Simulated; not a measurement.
Program: an electronic-structure code.

The input (input.yaml):

```yaml
crystal:
  periodic: [false, false, false]
  atoms:
    - { symbol: B, position_ang: [-0.594819, -1.170691, 1.99944] }
    - { symbol: B, position_ang: [-0.172428, -0.697891, 0.437941] }
    - { symbol: O, position_ang: [0.282622, 0.564952, 0.119351] }
    - { symbol: Si, position_ang: [0.677672, 1.177661, -1.411306] }
    - { symbol: Br, position_ang: [-1.161155, 2.035894, -2.351418] }
    - { symbol: H, position_ang: [-1.744509, -1.103391, 2.405973] }
    - { symbol: H, position_ang: [0.20525, -1.688002, 2.763689] }
    - { symbol: H, position_ang: [-0.266594, -1.534126, -0.469074] }
    - { symbol: H, position_ang: [1.660869, 2.281707, -1.198398] }
    - { symbol: H, position_ang: [-0.444819, -1.070691, 1.99944] }
basis:
  gaussian: { orbitals: def2-SVP }
hamiltonian:
  xc: revpbe
  dispersion: d4
neb:
  order_check: false
  images: 9
  f_tol: 0.05
  max_iterations: 8
  initial_path: idpp
  max_displacement: 0.5
  optimiser: lbfgs
  final_atoms:
    - { symbol: B, position_ang: [-0.85318267, -0.50250302, 1.27361509] }
    - { symbol: B, position_ang: [0.39792704, -1.18930222, 0.35629776] }
    - { symbol: O, position_ang: [1.00263467, -0.55514604, -0.7331249] }
    - { symbol: Si, position_ang: [0.59289507, 0.9712026, -1.2881093] }
    - { symbol: Br, position_ang: [-1.09461179, 1.61559554, 0.11929165] }
    - { symbol: H, position_ang: [-2.00019935, -0.89752353, 1.11963515] }
    - { symbol: H, position_ang: [-0.6046905, -0.05028091, 2.38233145] }
    - { symbol: H, position_ang: [0.8585329, -2.30057173, 0.59427997] }
    - { symbol: H, position_ang: [1.72736252, 1.93262853, -1.13912386] }
    - { symbol: H, position_ang: [0.0563321, 0.92469978, -2.682193] }
```

Launched with:

```bash
$ dft run input.yaml --threads 2 --pin off --max-ram 3072MiB --backend cpu --events-out ev --progress --plain --runs-dir out
```

Question: What happens when this is run, and what is wrong with the input?

Answer: The last atom was typed 0.18 Å from the first. The program accepted the input, but its numbers aren't properties of this system. The run ended unconverged.

```
WARN: NEB end point (image 0): max|allowed force component| = 1.387e3 eV/Å (the criterion of neb.relax_end_points is 1.000e-2). That is over neb.f_tol: it is no minimum, so the barrier can be far off. Relax it first
NEB end point (image 10): max|allowed force component| = 1.235e-2 eV/Å (the criterion of neb.relax_end_points is 1.000e-2)
NEB iter   1: max|band force component| = 6.937e1 eV/Å  barrier→ = 0.0000 eV  barrier← = 201.2574 eV  Δτ_max = 0.5000 Å  (916 SCF iters)
NEB iter   2: max|band force component| = 4.242e0 eV/Å  barrier→ = 0.0000 eV  barrier← = 201.2574 eV  Δτ_max = 0.0245 Å  (507 SCF iters)
NEB iter   3: max|band force component| = 3.317e0 eV/Å  barrier→ = 0.0000 eV  barrier← = 201.2574 eV  Δτ_max = 0.1856 Å  (480 SCF iters)
NEB iter   4: max|band force component| = 2.063e0 eV/Å  barrier→ = 0.0000 eV  barrier← = 201.2574 eV  Δτ_max = 0.1768 Å  (497 SCF iters)
NEB iter   5: max|band force component| = 2.026e0 eV/Å  barrier→ = 0.0000 eV  barrier← = 201.2574 eV  Δτ_max = 0.3000 Å  (498 SCF iters)
NEB iter   6: max|band force component| = 3.447e0 eV/Å  barrier→ = 0.0000 eV  barrier← = 201.2574 eV  Δτ_max = 0.0608 Å  (520 SCF iters)
NEB iter   7: max|band force component| = 1.959e0 eV/Å  barrier→ = 0.0000 eV  barrier← = 201.2574 eV  Δτ_max = 0.0962 Å  (467 SCF iters)
NEB iter   8: max|band force component| = 2.214e0 eV/Å  barrier→ = 0.0000 eV  barrier← = 201.2574 eV  Δτ_max = 0.0348 Å  (479 SCF iters)
Error: NEB band did not converge after 8 iterations: max|band force component| = 2.21e0 eV/Å (threshold 5.0e-2); raise `neb.max_iterations` in a new run, which can start from the last band evaluated (`neb.initial_path`, with `crystal.atoms` and `neb.final_atoms` set to its first and last images), …
```

The revPBE-D4/def2-SVP path search behind this (10 atoms in its input) lasted 79 s of wall time on 2 threads of AMD EPYC 9R45 (Zen 5), with a peak memory of 0.26 GiB. The host was shared, so the time is rough. The program was a development build.
